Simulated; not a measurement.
Ideal-gas functions of CH₄FNSi (`F[SiH]1CN1`) at 298.15 K and 1 bar, from a frequency run at PBE0-D4/def2-TZVP.

Molar mass 77.13 g/mol, point group C1 (symmetry number 1), electronic degeneracy 1, moments of inertia 34.895, 110.208, 115.086 u Å². Harmonic wavenumbers (cm⁻¹, unscaled): 251, 263, 374, 615, 718, 779, 799, 852, 902, 996, 1078, 1120, 1196, 1474, 2296, 3078, 3154, 3658.

Use S(trans) = R[1.5 ln M + 2.5 ln T − 1.1517]; rotational temperatures θ = 24.2544 K / I; S(rot) = R[ln(√π/σ · √(T³/θAθBθC)) + 1.5]; for each mode x = 1.438777 ν̃/T, S = R[x/(eˣ − 1) − ln(1 − e⁻ˣ)] and H = RT x/(eˣ − 1); 1 cm⁻¹ = 0.0119627 kJ/mol; R = 8.31446 J/(mol·K).

Task: By hand: the entropy, in J/(mol·K).

Result: Translation 163.1. Rotation: θ = 0.6951, 0.2201, 0.2108 K, giving 102.6. Vibration, mode by mode: 7.21, 6.87, 4.45, 1.78, 1.19, 0.94, 0.87, 0.71, 0.58, 0.40, 0.29, 0.24, 0.18, 0.05, 0.00, 0.00, 0.00, 0.00, in all 25.8. Electronic 0.0. Sum 291.5 J/(mol·K).

Task: By hand: H − E and G − E in kJ/mol, counted from the electronic energy.

Result: Zero-point energy ½ × 23603 × 0.0119627 = 141.2; thermal vibration 5.1; translation, rotation and pV give 4 RT = 9.9. H − E = 156.2 kJ/mol, and G − E = 156.2 − 298.15 × 291.5/1000 = 69.3 kJ/mol.

Vibration gives 9 % of the entropy. The sum counts one conformer and one mirror image; others add a mixing term.

Wall times of runs on this molecule (8 atoms): PBE0-D4/def2-TZVP relaxation, 24 s; PBE0-D4/def2-TZVP vibrational analysis, 79 s. They ran on 2 threads of Arm Neoverse V2. The hosts were shared, so the times are rough. The program was a development build.
